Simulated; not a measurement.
The gradient vanishes at this geometry of CH3 (charge +1) (point group Cs).

```xyz
4

C     -0.0642     0.2099    -0.3055
H      0.8103    -0.4669     0.1093
H     -0.3272    -0.8807     0.0642
H     -0.4190     1.1377     0.1320
```
Charge +1, spin multiplicity 3.

Q: Minimum or saddle, according to r2SCANh/def2-TZVP, unrestricted as run?

A: Minimum. Harmonic wavenumbers (cm⁻¹): 801, 840, 1295, 2205, 2573, 3238. At this level the state lies 3.20 eV above the end found at multiplicity 1. At this point <S²> = 2.01.
